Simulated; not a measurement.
Pa II, 90 electrons, occupied as [Rn] 7s2 7p2 (not the ground configuration).

Method: scalar-relativistic Kohn-Sham, LDA (Slater exchange, Perdew-Wang correlation), spin-polarised, spherical densities, point nucleus; open shells are filled with parallel spins first (spin-orbit coupling, left out, can overturn this in heavy ions); computed with a radial shooting solver on a logarithmic mesh with Libxc functionals.

Energy parts (hartree):
| part | energy |
|---|---|
| total | -27191.4353 |
| kinetic | 31867.0752 |
| electron-nucleus | -68681.0285 |
| Hartree | 10070.6510 |
| exchange-correlation | -448.1330 |

Orbitals (lengths in bohr, moments of r in powers of bohr; r(max) is where P^2 peaks; r(90%) holds 90 % of the orbital's charge):
| orbital | occ. | eigenvalue (hartree) | r(max) | r(90%) |
|---|---|---|---|---|
| 1s up | 1 | -4152.419 | 0.008280 | 0.0257 |
| 1s down | 1 | -4152.419 | 0.008280 | 0.0257 |
| 2s up | 1 | -773.8896 | 0.04911 | 0.0909 |
| 2s down | 1 | -773.8893 | 0.04911 | 0.0909 |
| 2p up | 3 | -645.3181 | 0.04185 | 0.0886 |
| 2p down | 3 | -645.3177 | 0.04185 | 0.0886 |
| 3s up | 1 | -195.2867 | 0.1390 | 0.221 |
| 3s down | 1 | -195.2863 | 0.1390 | 0.221 |
| 3p up | 3 | -159.5182 | 0.1415 | 0.231 |
| 3p down | 3 | -159.5178 | 0.1415 | 0.231 |
| 3d up | 5 | -128.0154 | 0.1155 | 0.217 |
| 3d down | 5 | -128.0150 | 0.1155 | 0.217 |
| 4s up | 1 | -50.00534 | 0.3096 | 0.466 |
| 4s down | 1 | -50.00482 | 0.3096 | 0.466 |
| 4p up | 3 | -38.31896 | 0.3306 | 0.507 |
| 4p down | 3 | -38.31841 | 0.3306 | 0.507 |
| 4d up | 5 | -26.40728 | 0.3338 | 0.539 |
| 4d down | 5 | -26.40668 | 0.3338 | 0.539 |
| 4f up | 7 | -13.70977 | 0.2904 | 0.562 |
| 4f down | 7 | -13.70915 | 0.2904 | 0.562 |
| 5s up | 1 | -11.69435 | 0.6453 | 0.961 |
| 5s down | 1 | -11.69310 | 0.6453 | 0.961 |
| 5p up | 3 | -8.08794 | 0.7170 | 1.09 |
| 5p down | 3 | -8.08657 | 0.7170 | 1.09 |
| 5d up | 5 | -4.25326 | 0.8131 | 1.31 |
| 5d down | 5 | -4.25136 | 0.8130 | 1.31 |
| 6s up | 1 | -2.38628 | 1.359 | 2.06 |
| 6s down | 1 | -2.38202 | 1.359 | 2.06 |
| 6p up | 3 | -1.45166 | 1.597 | 2.50 |
| 6p down | 3 | -1.44656 | 1.597 | 2.49 |
| 7s up | 1 | -0.51260 | 3.057 | 4.71 |
| 7s down | 1 | -0.48655 | 3.021 | 4.69 |
| 7p up | 2 | -0.31256 | 3.837 | 5.95 |
| 7p down | 0 | -0.28324 | 3.826 | 6.07 |

The highest occupied level is 7p up at -8.505 eV. Spin moment in Bohr magnetons: 2.

Cost: the run behind this took 0.43 s of wall time on one thread (processor not recorded).
